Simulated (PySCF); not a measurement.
C$_{2}$H$_{5}$O (SMILES CC[O]), doublet, at a GFN2-xTB geometry.

Input for PySCF:
```python
from pyscf import gto, scf, mp

mol = gto.M(
    atom='''
C     1.171918   -0.138615    0.233356
C    -0.343595   -0.311089    0.153983
O    -1.030453    0.589011   -0.500555
H     1.620847   -0.948775    0.801442
H     1.595240   -0.123791   -0.768607
H     1.411591    0.810166    0.708457
H    -0.766361   -0.421270    1.188289
H    -0.587636   -1.330189   -0.249177
''',
    basis='def2-svp',
    charge=0,
    spin=1,
    verbose=3,
    cart=True,
)

mf = scf.UHF(mol)
mf.kernel()

pt = mp.MP2(mf)
pt.kernel()
print('E(MP2) = %.10f' % pt.e_tot)
```

Problem. What is the computed MP2 correlation energy (MP2/def2-SVP (PySCF))?

Solution. -0.4519 Eh

Problem. Give the SCF-reference dipole moment at the level MP2/def2-SVP.

Solution. 1.84 D

Problem. Give the number of basis functions at the level MP2/def2-SVP.

Solution. 70

Problem. Predict the nuclear repulsion energy from MP2/def2-SVP.

Solution. 75.1043 Eh

Problem. Predict the SCF-reference Mulliken (on the basis functions themselves) charges in atom order from MP2/def2-SVP.

Solution. C1 -0.06, C2 0.07, O3 -0.21, H4 0.03, H5 0.04, H6 0.04, H7 0.05, H8 0.05

Problem. Give the SCF-reference <S^2> at the level MP2/def2-SVP.

Solution. 0.760

These values belong to the state on which the SCF converged, which isn't shown to be the lowest.
